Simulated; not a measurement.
Abstraction of H: AlH2Br + C3H5O2 → AlHBr + C3H6O2

Species: AlH2Br `[AlH2][Br]`, singlet; C3H5O2 `[CH2]OC(C)=O`, doublet; AlHBr `[AlH][Br]`, doublet; C3H6O2 (methyl acetate) `COC(C)=O`, singlet. A radical takes H: the energy is the difference in strength between the Al–H bond broken and the C–H bond made.

Shapes, held fixed at every level: PBE0-D4/def2-TZVP. Flexible molecules stand in one conformer, not always the lowest. Programs: an electronic-structure code. The zero-point and thermal change to 298 K, harmonic and unscaled (PBE0-D4/def2-TZVP), is +17.6 kJ/mol.

```csv
level,kind,ΔH(298 K) (kJ/mol),less CCSD(T)/def2-TZVPP,core time (sum over the molecules)
HF/def2-SVP,Hartree–Fock,-47.9,+18.1,–
r2SCAN-D4/def2-TZVPP,meta-GGA,-60.5,+5.5,53 s
B3LYP-D4/def2-TZVPP,global hybrid,-62.0,+4.0,43 s
PBE0-D4/def2-TZVPP,global hybrid,-69.9,-3.9,31 s
r2SCAN0-D4/def2-TZVPP,global hybrid,-61.6,+4.4,55 s
wB97M-V/def2-TZVPP,range-separated hybrid,-59.5,+6.5,1.8 min
CCSD/def2-TZVPP,coupled cluster or CI,-63.8,+2.2,–
CCSD(T)/def2-TZVPP,coupled cluster or CI,-66.0,0.0,48 min
```

The highest level, CCSD(T)/def2-TZVPP, gives ΔH(298 K) = -66.0 kJ/mol; the levels span -69.9 to -47.9. The column of differences is taken from that level and isn't an error. No measured value is set beside it here. Open shells run unrestricted. Relativity is left out for Br. Outer-core shells of Br are correlated, in sets that cover them unevenly. Core time is wall time times threads, on shared x86 and Arm servers, and rough.

Timing: 32 timed runs behind this (inputs of 3 to 11 atoms) took 1.7 s to 12 min of wall time each (median 5.5 s), on 2 to 4 threads of various AMD EPYC and Arm Neoverse processors (where recorded). Of these: PBE0-D4/def2-TZVPP single point (4 runs), 1.7 to 3.1 s each; CCSD(T)/def2-TZVPP single point (4 runs), 8.5 s to 12 min each. The times give a sense of scale, and aren't a controlled comparison. Some hosts were shared, so the times are rough. The program was a development build.
